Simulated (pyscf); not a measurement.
Thermochemistry of product channels of F–C•(F)–Si(F)(F)–O–Si(F)(F)–F on the doublet surface, in kJ/mol, from ωB97M-D3(BJ)/def2-TZVP energies (ideal gas, 1 atm, RRHO with modes under 100 cm⁻¹ raised to 100, one conformer, R ln 2 for chiral ones without a mode under 150 cm⁻¹). Structures and frequencies: ωB97X-D3(BJ)/def2-SVP in PySCF.

| products | ΔE | ΔH(298 K) | ΔG(298 K) | ΔG(900 K) |
|---|---|---|---|---|
| F–C:–Si(F)(F)–F [triplet] + •O–Si(F)(F)–F | [?] | +435.5 | +375.5 | +258.0 |
| F–C(F)=Si(F)–F + •O–Si(F)(F)–F | +571.3 | +560.6 | +502.6 | [?] |

Problem. What belongs in the gaps?

Solution. 
- F–C:–Si(F)(F)–F [triplet] + •O–Si(F)(F)–F, ΔE: +446.9
- F–C(F)=Si(F)–F + •O–Si(F)(F)–F, ΔG(900 K): +389.3

These are energies of the channels, which say nothing of barriers. F–C•(F)–Si(F)(F)–O–Si(F)(F)–F lies 21.5 kJ/mol over its isomer F–C•(O–Si(F)(F)–F)–Si(F)(F)–F (electronic energy, ωB97M-D3(BJ)/def2-TZVP). One closed-shell reference is unstable to symmetry breaking; treat the single-reference values with care.
